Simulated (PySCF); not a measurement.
HKO, triplet, at the geometry of the source list (a higher spin typed on purpose: for a closed-shell molecule this is an excited state).

Input for PySCF:
```python
from pyscf import gto, scf, dft

mol = gto.Mole()
mol.atom = '''
    K    -1.19540000   -0.72060000   -0.97020000
    O     0.41450000   -0.04720000    0.31440000
    H     0.78090000    0.76790000    0.65580000
'''
mol.basis = 'aug-pcseg-1'
mol.spin = 2
mol.verbose = 4
mol.build()

mf = dft.UKS(mol)
mf.xc = 'tpss'
mf = mf.density_fit(auxbasis='def2-universal-jkfit')
mf.kernel()
mf.analyze()
```

Task: Give the total energy at the level DF-TPSS/aug-pcseg-1 in PySCF.

Result: -675.5710 Eh

Task: Estimate the number of basis functions that DF-TPSS/aug-pcseg-1 returns for this input.

Result: 65

Task: Predict the HOMO energy from DF-TPSS/aug-pcseg-1.

Result: -2.17 eV

Task: Estimate the nuclear repulsion energy that DF-TPSS/aug-pcseg-1 returns for this input.

Result: 44.9411 Eh

Task: What is the computed <S^2> (DF-TPSS/aug-pcseg-1)?

Result: 2.002

Task: What dipole moment does DF-TPSS/aug-pcseg-1 give?

Result: 1.65 D

These values belong to the state on which the SCF converged, which isn't shown to be the lowest.

Task: Roughly what does it cost on one core?

Result: very roughly 11 core-seconds.
